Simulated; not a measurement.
## The dipole moment down a group: B to In

Gas-phase molecules, one atom swapped for its congeners: BH(CH3)2(PH3); AlH(CH3)2(PH3); InH(CH3)2(PH3). The Ga member is missing. All are singlets with charge 0.

Shapes, held fixed at every level: PBE0-D4/def2-TZVP. Programs: an electronic-structure code. Values in D.

How should the dipole moment change along the series?

At wB97M-V/def2-TZVPP the dipole moment isn't monotonic: it is largest for Al and smallest for In (3.65 and 3.14 D). Every level shows the same order. For atoms past krypton def2 sets carry core potentials with scalar relativity.

| level | BH(CH3)2(PH3) | AlH(CH3)2(PH3) | InH(CH3)2(PH3) |
| --- | --- | --- | --- |
| PBE-D4/def2-TZVPP | 3.33 | 3.55 | 3.12 |
| r2SCAN-D4/def2-TZVPP | 3.44 | 3.69 | 3.23 |
| B3LYP-D4/def2-TZVPP | 3.49 | 3.63 | 3.14 |
| wB97M-V/def2-TZVPP | 3.56 | 3.65 | 3.14 |

Run times: 12 timed runs behind this (inputs of 14 atoms) needed 2.9 to 27 s of wall time each (median 6 s), on 4 threads of Arm Neoverse N1 or Arm Neoverse V1. The hosts were shared, so the times are rough. The program was a development build.
